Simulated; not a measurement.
Reaction (redistribution): `[SiH3][BH][GeH2][Cl]` + `CCO[SiH2]C` → `C[SiH2]OB[SiH3]` + `C[CH2][GeH2][Cl]`

Isolated molecules relaxed with PBE0-D4/def2-TZVP; ΔE leaves out vibrations. CCSD(T)/CBS adds triple-zeta CCSD(T) − MP2 to the extrapolated MP2 energy (def2 sets, frozen cores). DFT in def2-TZVPP. For Ge outer-core shells are correlated without core-valence functions, which leaves a few kJ/mol of doubt a bond. Scalar relativity is left out up to krypton. Each species was taken in one conformer, which may not be the lowest.

`[SiH3][BH][GeH2][Cl]`:

```xyz
10

Si    0.803   -0.690    1.508
B     0.391   -0.522   -0.450
Ge   -0.969    0.848   -1.142
Cl   -1.004    0.945   -3.309
H     0.970   -2.108    1.927
H    -0.202   -0.039    2.390
H     2.107    0.015    1.692
H     0.974   -1.207   -1.236
H    -0.670    2.281   -0.666
H    -2.401    0.478   -0.714
```

`CCO[SiH2]C`:

```xyz
15

C     0.289   -1.141   -2.054
C    -0.369    0.127   -1.557
O    -0.643    0.069   -0.172
Si    0.411    0.555    0.993
C    -0.485    0.484    2.617
H    -0.341   -2.006   -1.837
H     0.446   -1.090   -3.134
H     1.259   -1.296   -1.576
H    -1.325    0.280   -2.067
H     0.261    0.998   -1.787
H     1.619   -0.322    1.026
H     0.882    1.938    0.684
H    -1.356    1.142    2.608
H    -0.825   -0.533    2.825
H     0.175    0.796    3.430
```

`C[SiH2]OB[SiH3]`:

Z-matrix (Å, degrees):
```
C
Si 1 1.857
H 1 1.094 2 109.3
H 1 1.092 2 111.6 3 -119.4
H 1 1.092 2 111.6 3 119.4
O 2 1.667 1 112.4 3 -180.0
H 2 1.484 1 111.1 3 61.1
H 2 1.484 1 111.2 3 -61.0
B 6 1.344 2 134.3 1 -0.4
Si 9 2.032 6 120.6 2 -180.0
H 9 1.210 6 119.2 2 0.1
H 10 1.492 9 109.7 6 121.6
H 10 1.492 9 109.7 6 -121.4
H 10 1.489 9 113.8 6 0.1
```

`C[CH2][GeH2][Cl]`:

Cartesian coordinates in Å:
```
C 0.365 0.013 -1.393
C -0.535 0.500 -0.268
Ge 0.014 -0.142 1.488
Cl -0.067 -2.307 1.435
H 1.395 0.356 -1.261
H 0.018 0.379 -2.362
H 0.386 -1.078 -1.438
H -0.552 1.594 -0.218
H -1.568 0.175 -0.420
H 1.474 0.215 1.816
H -0.929 0.295 2.620
```

**Question.** Is it downhill or uphill in electronic energy at CCSD(T)/CBS, and by how much? (An estimate is asked.)

**Answer.** The program gave: Downhill: ΔE = -210.9 kJ/mol.

**Question.** What do these levels give: PBE-D4, ωB97X-V, ωB97M-V, B2PLYP, r2SCAN, PBE0, HF/def2-TZVPP, SCS-MP2/def2-TZVPP, HF/def2-QZVPP, MP2/def2-QZVPP, SCS-MP2/def2-QZVPP, MP2/CBS(def2)? (Estimate.)

**Answer.** The program gave: PBE-D4 -201.2, ωB97X-V -205.1, ωB97M-V -211.4, B2PLYP -212.3, r2SCAN -205.9, PBE0 -202.7, HF/def2-TZVPP -204.7, SCS-MP2/def2-TZVPP -216.5, HF/def2-QZVPP -205.4, MP2/def2-QZVPP -222.3, SCS-MP2/def2-QZVPP -217.2, MP2/CBS(def2) -222.1 kJ/mol.

Largest T1 diagnostic among the species: 0.013.

In def2-TZVPP, CCSD(T) changes the Hartree–Fock value by −6.1 kJ/mol (the triples alone add −1.6 kJ/mol) and MP2 changes it by −17.2 kJ/mol.

Wall-clock times of runs on species here (10 to 15 atoms): PBE-D4/def2-TZVPP single point (4 runs), 2.2 to 13 s each on 2 to 4 threads, plus one NVIDIA H100 GPU for one of the runs; wB97X-V/def2-TZVPP single point (4 runs), 7 to 27 s each on 2 to 4 threads, plus one NVIDIA H100 GPU for one of the runs; B97M-V/def2-TZVPP single point (3 runs), 8.5 to 22 s each on 4 threads; MP2/def2-QZVPP single point (4 runs), 8.5 to 83 s each on 2 to 4 threads, plus one NVIDIA H100 GPU for one of the runs; PBE0-D4/def2-TZVP relaxation (4 runs), 18 s to 8.1 min each on 2 to 4 threads, plus one NVIDIA H100 GPU for one of the runs; CCSD(T)/def2-TZVPP single point (4 runs), 8.5 s to 10 min each on 2 to 4 threads, plus one NVIDIA H100 GPU for one of the runs. They ran on AMD EPYC 7R13 or Arm Neoverse V2 (where recorded). Some hosts and some GPUs were shared with other jobs. The program was a development build.
